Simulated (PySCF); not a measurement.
## A fit for the 15N shielding

GIAO PBE0/pcSseg-1 on GFN2-xTB geometries (PySCF 2.14, gas phase, non-relativistic):

| SMILES | IAO charge (e) of N | σ(N) (ppm) |
| --- | --- | --- |
| C=C(CF)[Si@@H]1C[C@@H]1N(C)C | -0.242 | 217.5 |
| C=C[Si@@H]1C[C@H]1N(C)C | -0.242 | 217.4 |
| C=C(F)[Si@@H]1C[C@@H]1N(C)C | -0.244 | 221.2 |
| C=C(F)[C@@H]1C[C@@H]1N(C)C | -0.243 | 222.5 |
| C=C(F)[Si@@H]1C[C@@H]1N(C)[SiH3] | -0.496 | 258.2 |
| C[C@@H](F)[Si@H]1C[C@@H]1N(C)C | -0.243 | 219.3 |
| C=C(Cl)[Si@@H]1C[C@@H]1N(C)C | -0.238 | 222.5 |
| C=C(F)[Si@@H]1CC[C@@H]1N(C)C | -0.243 | 214.3 |

Q: Fit σ(N) as a line in the IAO charge of N. How well does it hold?

A: σ = 182.2 − 153.2 x, with x in e; correlation -0.98, rms deviation 2.7 ppm, largest 5.1 ppm at `C=C(F)[Si@@H]1CC[C@@H]1N(C)C`. A charge says how many electrons sit at the atom, not how easily they circulate, so such a line holds only within like compounds.

Q: A further member, `C=C(F)[Si@@H]1C[C@@H]1N(C)CC`, has x = -0.252. What does the line predict, and what does the calculation give?

A: The line gives 220.8 ppm; the calculation 205.0 ppm, a difference of -15.8 ppm, outside the usual scatter of the fit.

Cost: 9 timed runs behind this (PBE0/pcSseg-1 NMR shielding; inputs of 21 to 24 atoms) needed 59 to 94 s of wall time each (median 71 s), on one thread of AMD EPYC 7R43 or Arm Neoverse V2. The hosts were shared, so the times are rough.
